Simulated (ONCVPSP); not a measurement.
# PBE ONCV dataset for Pb, fully relativistic all-electron reference.

* Element: lead (Pb)
* Generator: ONCVPSP 4.0.1
* Type: optimised norm-conserving Vanderbilt (ONCV)
* Functional: PBE
* Relativity: fully relativistic
* Frozen core: [Xe] 4f14 5d10
* Valence charge: 4
* Reference configuration: 6s2 6p1.5 (charge +0.5)
* Partial waves: 6s: rc 1.90 bohr, ncon 4, nbas 8, qcut 4.3 1/bohr, 3 projectors, debl 2 Ha; 6p: rc 2.30 bohr, ncon 3, nbas 8, qcut 3.7 1/bohr, 1 projector; d scattering state at 0.23 Ha: rc 2.40 bohr, ncon 4, nbas 8, qcut 4.5 1/bohr, 3 projectors, debl 2.6 Ha
* Local potential: polynomial inside 1.65 bohr (lpopt 4, dvloc0 2 Ha)
* Core correction: Teter function fitted to the true core (icmod 2), fcfact 0.2

Open shells are filled in proportion to 2j + 1.

All-electron outer shells of the reference configuration (PBE, scalar-relativistic, ld1.x):

```csv
shell,level (eV),outermost node (bohr),outermost maximum (bohr)
5p,-89.48,0.49,0.88
5d,-24.81,0.52,1.07
6s,-15.47,1.01,1.95
6p,-6.53,1.18,2.57
```

Question: Does this generation succeed?

Answer: No. ONCVPSP 4.0.1 stopped with "ERROR pspot: first pseudo wave function has node, program will stop": the optimised pseudo-wave of the first projector has a node, so the radial equation cannot be inverted for a potential. It happened in the s channel.

The ONCVPSP run behind this lasted 0.42 s of wall time on one thread (processor not recorded).
